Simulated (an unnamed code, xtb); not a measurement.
CH2FSiZn: 4 structures ranked

4 gas-phase structures of CH2FSiZn, found in a search over its isomers (lower ones may exist). Each was relaxed with GFN2-xTB:

A. `C=[Si][Zn][F]`, a doublet
B. `FC[Si][Zn]`, a doublet
C. a doublet given by its coordinates
D. a doublet given by its coordinates

D (Å):

```xyz
6

C     0.4604   -2.6347   -0.4303
F    -1.9898   -1.6838   -1.1909
Si   -0.6622   -1.2213   -0.3086
Zn    0.1674   -0.0087   -2.1960
H     1.4337   -2.5600    0.0375
H     0.0600   -3.6381   -0.3512
```

Close contacts (Å): C1–Si3 1.81, F2–Si3 1.66, Si3–Zn4 2.39, C1–H5 1.08, C1–H6 1.08.

C (Å):

```xyz
6

C    -1.5671    0.6931   -1.4597
F    -1.3813    2.2308   -3.8361
Si   -0.5542    1.4028   -2.7106
Zn   -2.8660    2.0568   -0.3693
H    -1.0243    0.1805   -0.6588
H     0.7709    1.5252   -3.2965
```

Close contacts (Å): C1–Si3 1.76, C1–Zn4 2.18, F2–Si3 1.62, C1–H5 1.09, Si3–H6 1.45.

**Question.** Estimate their order in r2SCAN-D4/def2-SVP//GFN2-xTB energy at these geometries, lowest first.

**Answer.** Calculated order at r2SCAN-D4/def2-SVP//GFN2-xTB: D (0.0), C (14.9), A (31.1), B (39.5) kcal/mol.

Energies above the lowest of each column, in kcal/mol:

```csv
structure,GFN2-xTB,HF/STO-3G,r2SCAN-D4/def2-SVP//GFN2-xTB
D,0.0,1.0,0.0
C,12.9,29.7,14.9
A,3.7,6.1,31.1
B,27.0,0.0,39.5
```

r2SCAN-D4/def2-SVP//GFN2-xTB puts D lowest; HF/STO-3G picks B. Some further structures that were screened fall inside this span and aren't listed. Flexible structures stand in one conformer each, not always the lowest. Frequencies (r2SCAN-D4/def2-SVP) were run for C alone. Open shells are spin-unrestricted, some with notable spin contamination.

Over these structures GFN2-xTB departs from r2SCAN-D4/def2-SVP//GFN2-xTB by 9.4 kcal/mol on average once a common shift is removed. The r2SCAN-D4/def2-SVP//GFN2-xTB energy: about 3.6 s on a shared host (unnamed code, xtb 6.7.1).
